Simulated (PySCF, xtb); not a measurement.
In(Cl)2(NHMe) (CH4Cl2InN), SMILES [Cl][In]([Cl])[NH]C.

GFN2-xTB (xtb) at its own geometry gives an orbital gap of 2.13 eV and a dipole moment of 3.14 D.

The structure is a stationary point at r2SCAN-D4/def2-SVP. The structure was generated by enumeration; whether it is a known compound was not checked. The def2 effective core potentials stand for the cores of In; spin–orbit coupling is left out. Other conformers were not sampled.

**Question.** What does PBE0/def2-TZVP run with PySCF give? (The exact figures need the calculation; the answer reports its results.)

**Answer.** gap 4.97 eV (levels -7.22 and -2.25 eV), dipole 3.20 D.
